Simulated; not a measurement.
Reactions of C2H7BO2S, SMILES `BSC(O)OC`.

Calculated with an electronic-structure code (gas phase, PBE0-D4/def2-TZVP geometries, no zero-point term in ΔE). CBS: MP2 limit from def2 TZ/QZ plus the TZ coupled-cluster correction, frozen cores. This one scheme is used for every species. Functionals use def2-TZVPP. For Se outer-core shells are correlated without core-valence functions, which leaves a few kJ/mol of doubt a bond. Scalar relativity is left out up to krypton. One conformer a species, not always the lowest.

```csv
reaction,r2SCAN-D4 (eV),PBE0-D4 (eV),HF/CBS(def2) (eV),ωB97M-V (eV),CCSD(T)/CBS(def2) (eV)
`BSC(O)OC` + `N[SiH2]CO` → `BN[SiH2]CO` + `COC(O)S`,-0.15,-0.17,-0.46,-0.27,-0.25
`BSC(O)OC` + H₂O → `BSC(O)O` + CH₃OH,0.17,0.16,0.07,0.16,0.21
`BSC(O)OC` + H₂ → `COCO` + `BS`,-0.51,-0.57,-1.00,-0.61,-0.60
`BSC(O)OC` + `Cl[SiH2][SeH]` → `B[Se][SiH2]Cl` + `COC(O)S`,0.27,0.24,0.15,0.22,0.18
`BSC(O)OC` + `CSC=N` → `BN=CSC` + `COC(O)S`,-0.11,-0.10,-0.11,-0.10,-0.06
```

Largest T1 diagnostic: 0.015, for `BN=CSC`.

Wall-clock times of runs on species here: CCSD(T)/def2-TZVPP single point (14 runs), 0.1 s to 7.9 min each. They ran on 2 to 4 threads of various AMD EPYC, Arm Neoverse and Intel Xeon processors (where recorded), plus one NVIDIA H100 GPU for 2 of the runs. Some shared hosts and GPUs; development build.
